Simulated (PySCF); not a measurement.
CH2Cl5Si2, doublet, geometry from GFN2-xTB. Base run: PySCF with DF-PBE0/3-21G.

PySCF was given this input:
```python
from pyscf import gto, scf, dft

mol = gto.Mole()
mol.atom = '''
    Cl    3.415259   -1.344099   -0.270851
    Si    1.746699   -0.280880   -0.751863
    Cl    1.944996    1.609558   -0.040479
    C     0.240155   -1.158869    0.052580
    Si   -1.358186   -0.126080    0.188537
    Cl   -1.198502    1.186959    1.710293
    Cl   -2.914728   -1.364568    0.550883
    Cl   -1.685546    0.865180   -1.536839
    H     0.033142   -2.072810   -0.503208
    H     0.541630   -1.478046    1.053182
'''
mol.basis = '3-21g'
mol.charge = 0
mol.spin = 1
mol.verbose = 4
mol.build()

mf = dft.UKS(mol)
mf.xc = 'pbe0'
mf = mf.density_fit(auxbasis='def2-universal-jkfit')
mf.kernel()
mf.analyze()
```

Each row names what was changed in the base input (with any setting that the change needs).

```json
[
 {"change": "base", "ΔE vs base (eV)": "0.00", "<S^2>": "0.751", "SCF cycles": "11", "dipole (D)": "2.21", "outcome": "converged"},
 {"change": "charge = 0; multiplicity = 4; reference = restricted open-shell", "ΔE vs base (eV)": "-", "<S^2>": "-", "SCF cycles": "50", "dipole (D)": "-", "outcome": "not converged"},
 {"change": "charge = 1; multiplicity = 1", "ΔE vs base (eV)": "9.19", "<S^2>": "0.000", "SCF cycles": "12", "dipole (D)": "-", "outcome": "converged"},
 {"change": "charge = 2; multiplicity = 2", "ΔE vs base (eV)": "24.60", "<S^2>": "0.754", "SCF cycles": "29", "dipole (D)": "-", "outcome": "converged"},
 {"change": "charge = 0; multiplicity = 6", "ΔE vs base (eV)": "15.00", "<S^2>": "8.756", "SCF cycles": "38", "dipole (D)": "2.16", "outcome": "converged"},
 {"change": "reference = restricted open-shell", "ΔE vs base (eV)": "0.01", "<S^2>": "0.750", "SCF cycles": "9", "dipole (D)": "2.21", "outcome": "converged"},
 {"change": "charge = 0; multiplicity = 4", "ΔE vs base (eV)": "7.40", "<S^2>": "3.754", "SCF cycles": "30", "dipole (D)": "2.64", "outcome": "converged"},
 {"change": "charge = 1; multiplicity = 3", "ΔE vs base (eV)": "11.37", "<S^2>": "2.005", "SCF cycles": "26", "dipole (D)": "-", "outcome": "converged"},
 {"change": "charge = -1; multiplicity = 1", "ΔE vs base (eV)": "-1.81", "<S^2>": "0.000", "SCF cycles": "10", "dipole (D)": "-", "outcome": "converged"}
]
```

Open shells are given as the SCF converged; they aren't shown to be the lowest states, and a large step between rows can be another state.

All states are at the same geometry, so the differences are vertical. Another spin state of an ion may lie lower. Anions depend strongly on diffuse functions, and one that lies above the neutral species isn't bound at this level. A row whose <S^2> is well above S(S+1) is a mixture of spin states.
